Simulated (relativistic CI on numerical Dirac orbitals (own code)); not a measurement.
# Inner-shell lines of Sn XLIII

These numbers are calculated, not measured: Dirac-Coulomb-Breit CI, KLI orbitals optimised for each configuration, model QED (radiative potential, 1s self-energy scaled to tabulated hydrogen-like ionisation energies), unscaled Slater integrals (own radial code, finite nucleus).

Configurations in the expansion: 1s²2s²2p⁴, 1s2s²2p⁵, 1s2s²2p⁴3p, 1s2s2p⁶, 1s²2s2p⁵, 1s2s2p⁵3p. Levels of other configurations are missing.

The table holds the strongest lines. The upper levels have an inner-shell vacancy. Auger decay, open to those above the ionisation limit, is not computed, and radiative decays to configurations outside the model are missing too. Absolute energies can be off by a few tenths of a per cent, so close lines can change order. LS names give the leading component, which can be well under half, for lower levels too. Brackets number the levels in order of energy.

```tsv
λ (Å)	Upper	Lower	A (s⁻¹)	gA (s⁻¹)
0.491344	1s2s2p⁶ ³S1 [14]	1s²2s2p⁵ ³P°1 [9]	1.77e+15	5.31e+15
0.491042	1s2s²2p⁵ ³P°2 [10]	1s²2s²2p⁴ ¹D2 [4]	1.51e+15	7.56e+15
0.490733	1s2s2p⁶ ³S1 [14]	1s²2s2p⁵ ³P°0 [8]	1.17e+15	3.50e+15
0.49073	1s2s²2p⁵ ³P°2 [10]	1s²2s²2p⁴ ³P1 [3]	1.76e+15	8.78e+15
0.490713	1s2s²2p⁵ ³P°1 [12]	1s²2s²2p⁴ ³P0 [6]	2.34e+15	7.01e+15
0.490496	1s2s²2p⁵ ¹P°1 [11]	1s²2s²2p⁴ ¹D2 [4]	2.86e+15	8.58e+15
0.489969	1s2s2p⁶ ¹S0 [15]	1s²2s2p⁵ ³P°1 [9]	4.81e+15	4.81e+15
0.486958	1s2s2p⁶ ³S1 [14]	1s²2s2p⁵ ¹P°1 [7]	1.67e+15	5.00e+15
0.486349	1s2s²2p⁵ ¹P°1 [11]	1s²2s²2p⁴ ¹S0 [2]	2.20e+15	6.60e+15
0.486187	1s2s²2p⁵ ³P°2 [10]	1s²2s²2p⁴ ³P2 [1]	3.55e+15	1.78e+16
0.486049	1s2s2p⁶ ³S1 [14]	1s²2s2p⁵ ³P°2 [5]	5.51e+15	1.65e+16
0.485869	1s2s²2p⁵ ³P°1 [12]	1s²2s²2p⁴ ¹D2 [4]	6.10e+15	1.83e+16
0.485651	1s2s²2p⁵ ¹P°1 [11]	1s²2s²2p⁴ ³P2 [1]	5.15e+15	1.55e+16
0.485607	1s2s2p⁶ ¹S0 [15]	1s²2s2p⁵ ¹P°1 [7]	4.56e+15	4.56e+15
0.485555	1s2s²2p⁵ ³P°0 [13]	1s²2s²2p⁴ ³P1 [3]	6.62e+15	6.62e+15
0.421521	1s2s2p⁵3p ³P2 [60]	1s²2s2p⁵ ³P°2 [5]	7.82e+14	3.91e+15
0.420697	1s2s²2p⁴3p ³P°2 [25]	1s²2s²2p⁴ ³P2 [1]	1.12e+15	5.60e+15
0.420489	1s2s²2p⁴3p ³D°3 [27]	1s²2s²2p⁴ ³P2 [1]	7.72e+14	5.40e+15
0.420282	1s2s²2p⁴3p ³D°3 [50]	1s²2s²2p⁴ ¹D2 [4]	7.23e+14	5.06e+15
0.42018	1s2s²2p⁴3p ¹P°1 [78]	1s²2s²2p⁴ ³P0 [6]	1.15e+15	3.44e+15
```

Cost: the run behind this took 0.65 s (wall time) on one thread (processor not recorded).
